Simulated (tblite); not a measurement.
Species: propyl lactate, C₆H₁₂O₃.
Z-matrix (Å and degrees, GFN2-xTB geometry), rows numbered from 1:
```
C 
C   1  1.5228
C   2  1.5262  1  110.94
O   3  1.4314  2  111.65  1   175.27
C   4  1.3249  3  117.32  2    81.60
O   5  1.2064  4  125.55  3     0.71
C   5  1.5240  4  112.43  3   178.48
C   7  1.5368  5  108.31  4   -74.04
O   7  1.4003  5  109.39  4   163.69
H   1  1.0877  2  110.62  3   -61.04
H   1  1.0874  2  110.54  3    59.08
H   1  1.0866  2  110.26  3   178.98
H   2  1.0920  1  110.11  3   120.53
H   2  1.0914  1  109.97  3  -120.33
H   3  1.0949  2  110.11  1   -63.40
H   3  1.0919  2  110.93  1    58.53
H   7  1.0955  5  109.57  4    45.51
H   8  1.0860  7  110.09  5    62.40
H   8  1.0881  7  110.05  5   -58.32
H   8  1.0864  7  109.02  5  -177.38
H   9  0.9702  7  107.30  5    24.75
```

All values are computed: GFN2-xTB (tblite) harmonic vibrations without scaling, gas phase. Against measured fundamentals such values can be off by several per cent, at times by over 20. One conformer, not necessarily the lowest.

Harmonic wavenumbers (cm⁻¹): 41.2, 59.4, 68.9, 75.4, 181.5, 195.2, 224.1, 239.5, 283.5, 302.0, 354.6, 377.5, 417.3, 543.6, 661.0, 712.6, 786.8, 855.5, 913.7, 923.9, 951.0, 1012.1, 1036.1, 1077.2, 1092.8, 1123.4, 1131.1, 1156.3, 1176.9, 1211.1, 1239.2, 1271.0, 1272.0, 1294.2, 1344.8, 1352.1, 1385.7, 1414.8, 1439.1, 1474.1, 1486.2, 1487.4, 1499.5, 1501.2, 1763.1, 2934.6, 2942.9, 2977.2, 2987.0, 2999.7, 3034.6, 3037.1, 3042.5, 3051.0, 3051.5, 3054.2, 3425.1.

A = 4061, B = 743.3, C = 684.8 MHz; mass 132.079 u (most abundant isotopes); point group C1, symmetry number 1.

Zero-point energy?

Half the sum of the wavenumbers: 38474 cm⁻¹ = 110.00 kcal/mol.

Entropy at 200 K, 1 bar (ideal gas, RRHO, classical rotation)?

Translation 38.59, rotation 28.24, vibration 23.95: S = 90.8 cal/(mol K).

And Cp and H(200 K) − H(0)?

Cp = 31.02 cal/(mol K), of which vibrations give 23.07 (their classical limit is 57 R = 113.3); H(200 K) − H(0) = 4.09 kcal/mol without the zero-point energy, 2.50 from vibrations.

How do the functions run with temperature in this model?

| T (K) | S (cal/(mol K)) | Cp (cal/(mol K)) | H − H(0) (kcal/mol) | G − H(0) (kcal/mol) | ln q(vib) |
| --- | --- | --- | --- | --- | --- |
| 150 | 82.5 | 26.4 | 2.66 | -9.73 | 4.15 |
| 250 | 98.2 | 35.7 | 5.76 | -18.79 | 7.30 |
| 298.15 | 104.9 | 40.6 | 7.60 | -23.68 | 8.74 |
| 400 | 118.3 | 51.1 | 12.27 | -35.06 | 11.70 |
| 600 | 142.5 | 68.4 | 24.31 | -61.18 | 17.29 |
| 900 | 173.7 | 85.4 | 47.58 | -108.76 | 25.16 |

q(vib) and H(0) count from the zero-point level.

What must be added to the electronic energy to get the Gibbs energy at 200 K and 1 bar?

ZPE + [H(200 K) − H(0)] − T·S = 110.00 + 4.09 − 18.16 = 95.93 kcal/mol.

Blend soft modes into free rotors: weight 1/[1 + (100 cm⁻¹/ν̃)⁴] for the oscillator and the rest for a rotor with moment μB/(μ + B), μ = h/(8π²ν), B = 10⁻⁴⁴ kg m². What vibrational entropy results?

21.53 cal/(mol K) in place of 23.95, which changes −T·S at 200 K by +0.48 kcal/mol.

Hindered rotation and anharmonicity are outside this model. Other conformers, if any are populated, would add a mixing term that is left out. The structure is chiral; the term R ln 2 for an equal mix with its mirror image is left out.

Time and hardware: the GFN2-xTB harmonic vibrations run behind this (21 atoms in its input) took 1.2 s of wall time on one thread of Arm Neoverse N1. The host was shared with other jobs.
